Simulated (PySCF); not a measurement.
## Frontier orbitals and the lowest excitations

Compound: C2H8Ge2Si.
Cartesian coordinates in Å at the PBE0-D3(BJ)/def2-SVP level; atoms count from 1:
```xyz
13
C2H8Ge2Si angstrom
C      2.7330    1.2089   -0.2794
C      2.0980    0.1831   -0.4371
Ge     1.0269   -1.3778   -0.6406
Ge    -1.0309   -0.9657    0.5739
Si    -1.8494    1.1712   -0.0833
H      3.3018    2.1119   -0.1454
H      0.7537   -1.5735   -2.1429
H      1.8169   -2.5836   -0.1031
H     -2.0531   -2.0745    0.2516
H     -0.7370   -0.9945    2.0865
H     -3.0882    1.5272    0.6742
H     -0.8006    2.2020    0.1751
H     -2.1651    1.1477   -1.5443
```

Theory: PySCF 2.14.0, density-fitted response routines, TDDFT wB97X-D/def2-SVPD, vertical, gas phase, core orbitals frozen in the response. The wB97X-D/def2-SVPD calculation is non-relativistic and has no spin–orbit coupling, an omission that weighs most on germanium.

Kohn–Sham orbitals with the atoms that hold most of them (Löwdin shares over 4%, at most four atoms; ? is withheld):

| orbital | ε (eV) | atoms |
| --- | --- | --- |
| LUMO+2 | 1.70 | Ge3 28%, C1 14%, C2 14%, H7 14% |
| LUMO+1 | 1.48 | Ge3 22%, Ge4 17%, Si5 11%, H8 10% |
| LUMO | 1.27 | ? |
| HOMO | -9.35 | ? |
| HOMO-1 | -10.01 | C2 35%, C1 35%, Ge3 9%, H7 5% |
| HOMO-2 | -10.18 | Ge4 23%, Si5 20%, C2 18%, C1 18% |
| HOMO-3 | -10.87 | C2 21%, Ge4 17%, C1 17%, Ge3 15% |

**Question.** Give the leading atoms of the HOMO.

**Answer.** Ge4 (bonded to Ge, Si and 2 H) 24%; Ge3 (bonded to C, Ge and 2 H) 20%; C2 (bonded to C and Ge) 15%; C1 (bonded to C and H) 15%. By element: germanium 43%, carbon 30%.

**Question.** Which atoms hold the LUMO, and with what shares?

**Answer.** Ge4 (bonded to Ge, Si and 2 H) 21%; Ge3 (bonded to C, Ge and 2 H) 19%; Si5 (bonded to Ge and 3 H) 13%; C2 (bonded to C and Ge) 9%. By element: germanium 40%, silicon 13%, carbon 9% or more.

**Question.** How does S1 compare with the orbital gap of 10.62 eV?

**Answer.** S1 is at 6.05 eV (f = 0.0029), 4.57 eV below the gap, made of HOMO→LUMO+2 (26%), HOMO→LUMO+1 (11%). Its leading pair isn't HOMO and LUMO; the energies of that pair differ by 11.05 eV. Without the coupling terms of the response equations the lowest excitation would equal the gap.

Next come S2 at 6.28 eV (f 0.036), HOMO→LUMO (16%), HOMO-1→LUMO+2 (16%), HOMO→LUMO+1 (11%); S3 at 6.32 eV (f 0.0024), HOMO-1→LUMO (25%), HOMO-1→LUMO+3 (10%), HOMO-1→LUMO+1 (9%); S4 at 6.85 eV (f 0.321), HOMO→LUMO (50%), HOMO→LUMO+1 (22%); S5 at 6.99 eV (f 0.034), HOMO→LUMO+4 (28%), HOMO→LUMO+1 (24%), HOMO→LUMO+3 (12%).

Löwdin shares depend on the basis, the more so with diffuse functions.

Hardware: an Arm Neoverse V1 with one thread, on a shared host. Cost: 3.8 min of wall time, 1.1 GiB resident at most.

One conformer stands for the species.
